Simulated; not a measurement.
`C[S][AlH][OH]`. Total charge 0; spin multiplicity 1.

| atom | x (Å) | y (Å) | z (Å) |
| --- | --- | --- | --- |
| C1 | -1.123 | 1.376 | -0.014 |
| S2 | -0.933 | -0.290 | -0.731 |
| Al3 | 0.958 | -0.882 | 0.158 |
| O4 | 1.638 | -2.393 | -0.173 |
| H5 | -0.294 | 1.629 | 0.649 |
| H6 | -1.165 | 2.104 | -0.823 |
| H7 | -2.052 | 1.409 | 0.552 |
| H8 | 1.718 | 0.101 | 1.126 |
| H9 | 1.252 | -3.054 | -0.745 |

(1) List the harmonic frequencies (cm⁻¹, unscaled) at PBE0-D4/def2-TZVP. (An estimate is asked.)

(2) Is this a minimum?

(3) Give the ideal-gas thermochemistry at 298.15 K and 1 bar (rigid rotor, harmonic oscillator; point group Cs, symmetry number 1).

(4) Rotational constants (cm⁻¹)?

Results:

(1) The calculation gave: 75, 114, 137, 227, 334, 489, 492, 597, 676, 724, 871, 975, 984, 1353, 1469, 1479, 1963, 3064, 3152, 3163, 3968.

(2) Yes, all 21 modes are real.

(3) Zero-point energy 157.3 kJ/mol; H(298) − E = 177.9 kJ/mol; entropy 341.8 J/(mol·K), of which translation 165.3, rotation 109.4, vibration 67.2; G(298) − E = 76.0 kJ/mol. Modes under 100 cm⁻¹ are hindered rotations or soft bends, so the harmonic entropy is rough.

(4) 0.4407, 0.07434, 0.06438.

Wall-clock times of runs on this molecule (9 atoms): PBE0-D4/def2-TZVP relaxation, 26 s; PBE0-D4/def2-TZVP vibrational analysis, 2.5 min. They ran on 2 threads of Arm Neoverse V1. The hosts were shared, so the times are rough. The program was a development build.
